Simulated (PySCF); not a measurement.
# Substituent effects on chemical shifts

Parent skeleton `[CH3:1][CH2:2][CH2:3][SiH2:4][SiH2:5][SiH2:6][F:7]`; one hydrogen on atom 2 is replaced by X. Hydrogens on one atom are averaged.

- GFN2-xTB structure
- NMR shieldings at PBE0/pcSseg-1/GIAO
- run in PySCF 2.14.0 with density-fitted response routines
- averaged over atoms made equivalent by symmetry, fast rotation or ring inversion, no relativistic terms, one computed conformer, no solvent model

δ = σ(ref) − σ, references computed at the same level: ¹³C, ²⁹Si, ¹H vs TMS; CFCl3 for ¹⁹F.

Q: Give δ (ppm) for X = CN, SH, OH, CH3.

A: 
```
  X                            SMILES    C1    C2    C3    Si4     Si5    Si6      F7  H(C1)  H(C2)
 CN  C[C@@H](C#N)C[SiH2][SiH2][SiH2]F  26.3  25.2  20.5  -72.4  -127.8   14.2  -259.1   1.50   2.38
 SH     C[C@H](S)C[SiH2][SiH2][SiH2]F  34.6  43.9  28.6  -73.6  -133.9   18.0  -258.6   1.56   2.54
 OH    C[C@@H](O)C[SiH2][SiH2][SiH2]F  28.9  73.6  20.2  -79.1  -123.3  -13.0  -221.5   1.23   4.03
CH3         CC(C)C[SiH2][SiH2][SiH2]F  27.5  31.8  23.7  -72.7  -132.8   17.6  -261.5   1.06   1.52
```

Q: Which position responds most, and to which substituents?

A: C2: from 25.2 ppm with CN to 73.6 ppm with OH.

Unscaled 19F shifts against computed CFCl3 carry errors that often reach 10 to 50 ppm.

Run times: 4 timed runs behind this (PBE0/pcSseg-1 NMR shielding; inputs of 21 to 23 atoms) took 3.6 to 4.4 min of wall time each, on one thread of Intel Xeon at 2.5 GHz. The hosts were shared, so the times are rough.
